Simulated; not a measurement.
Reactions of `CB([SiH3])Cl`.

Calculated with an electronic-structure code (gas phase, PBE0-D4/def2-TZVP geometries, no zero-point term in ΔE). CCSD(T)/CBS is the MP2 limit (def2-TZVPP, def2-QZVPP) plus CCSD(T) − MP2 in def2-TZVPP, frozen cores. This one scheme is used for every species. def2 core potentials past Kr. For Br, In, Se outer-core shells are correlated without core-valence functions, which leaves a few kJ/mol of doubt a bond. Scalar relativity is left out up to krypton. Each species was taken in one conformer, which may not be the lowest.

| reaction | CCSD/CBS(def2) (eV) | MP2/CBS(def2) (eV) |
| --- | --- | --- |
| `CB([SiH3])Cl` + `[CH3][In]([NH2])[OH]` → `[CH3][In]([NH2])[O][SiH3]` + `CBCl` | -1.40 | -1.43 |
| `CB([SiH3])Cl` + `BCCBr` → `[SiH3]CCBr` + `BB(C)Cl` | 0.03 | 0.02 |
| `CB([SiH3])Cl` + `OC(O)(F)Cl` → `CB(F)[SiH3]` + `OC(O)(Cl)Cl` | -0.13 | -0.17 |
| `CB([SiH3])Cl` + `BS[SiH2]BC` → `CBB([SiH3])Cl` + `BS[SiH2]C` | -0.04 | -0.03 |
| `CB([SiH3])Cl` + `CO[SiH](O)F` → `CO[SiH](F)OC` + `[SiH3]BCl` | 1.14 | 1.24 |
| `CB([SiH3])Cl` + `BNC` → `BN(C)[SiH3]` + `CBCl` | -0.58 | -0.66 |
| `CB([SiH3])Cl` + CH₃NH₂ → `CNB(C)Cl` + SiH₄ | -1.68 | -1.75 |
| `CB([SiH3])Cl` + H₂ → `CBCl` + SiH₄ | -0.47 | -0.40 |
| `CB([SiH3])Cl` + `F[SiH](F)[SeH]` → `CB(Cl)[SeH]` + `F[SiH](F)[SiH3]` | -0.19 | -0.21 |
| `CB([SiH3])Cl` + `CF` → `CB([SiH3])CF` + HCl | 0.97 | 1.04 |

Give the CCSD(T)/CBS values in the same order. (Estimate.)

Computed: -1.37, 0.04, -0.14, -0.02, 1.16, -0.57, -1.68, -0.41, -0.20, 0.98 eV.

Largest T1 diagnostic: 0.015, for `[CH3][In]([NH2])[OH]`.

Wall times of runs on species here (2 to 13 atoms): PBE0-D4/def2-TZVPP single point (28 runs), 0.05 to 6.5 s each on 2 to 4 threads, plus one NVIDIA H100 GPU for 2 of the runs; PBE0-D4/def2-TZVP vibrational analysis (23 runs), 0.15 s to 7.9 min each on 2 to 4 threads, plus one NVIDIA H100 GPU for one of the runs. They ran on various AMD EPYC, Arm Neoverse and Intel Xeon processors (where recorded). Some hosts and some GPUs were shared with other jobs. The program was a development build.
